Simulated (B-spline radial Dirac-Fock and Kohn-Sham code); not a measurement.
# Scattering functions of Am⁸³⁺

System: Am⁸³⁺, configuration [Ne] 3s2.

Input of the calculation (task.json; shells as n, l, electrons):

```json
{"items": [{
  "Z": 95,
  "q": 83,
  "cfg": [[1, 0, 2], [2, 0, 2], [2, 1, 6], [3, 0, 2]],
  "A": 243,
  "rrms": 5.9048,
  "do": ["scatter"],
  "s": [0.0, 0.04, 0.05, 0.06, 0.08, 0.09, 0.12, 0.14, 0.18, 0.22, 0.27, 0.33, 0.4, 0.49, 0.61, 0.75, 0.92, 1.13, 1.39, 1.7, 2.09, 2.57, 3.17],
  "pz": [0, 0.1, 0.14, 0.21, 0.29, 0.42, 0.6, 0.86, 1.2, 1.8, 2.5, 3.6, 5.2, 7.4, 11.0, 15.0, 22.0, 31.0, 45.0, 64.0, 92.0],
  "hv_scatter": [1000, 5000, 8047.8, 10000, 20000, 50000, 100000, 500000]
}]}
```

Run with: `python xray_run.py task.json out`

Calculated with a radial B-spline solver, using configuration-average Dirac-Fock orbitals. f₀ is the Fourier transform of the spherical electron density, S the Waller-Hartree incoherent function, and s = sin θ/λ.

```csv
s (Å⁻¹),f₀,S
0,12.000,0.000
0.04,11.999,0.001
0.05,11.999,0.002
0.06,11.998,0.003
0.08,11.997,0.005
0.09,11.996,0.006
0.12,11.993,0.011
0.14,11.991,0.015
0.18,11.985,0.025
0.22,11.977,0.038
0.27,11.965,0.057
0.33,11.948,0.084
0.4,11.924,0.123
0.49,11.887,0.183
0.61,11.825,0.280
0.75,11.738,0.416
0.92,11.611,0.608
1.13,11.424,0.880
1.39,11.152,1.253
1.7,10.780,1.723
2.09,10.261,2.311
2.57,9.581,2.985
3.17,8.728,3.725
```

f₀ starts at the number of electrons, 12. The sum of ⟨r²⟩ over the electrons is 0.06469 bohr².
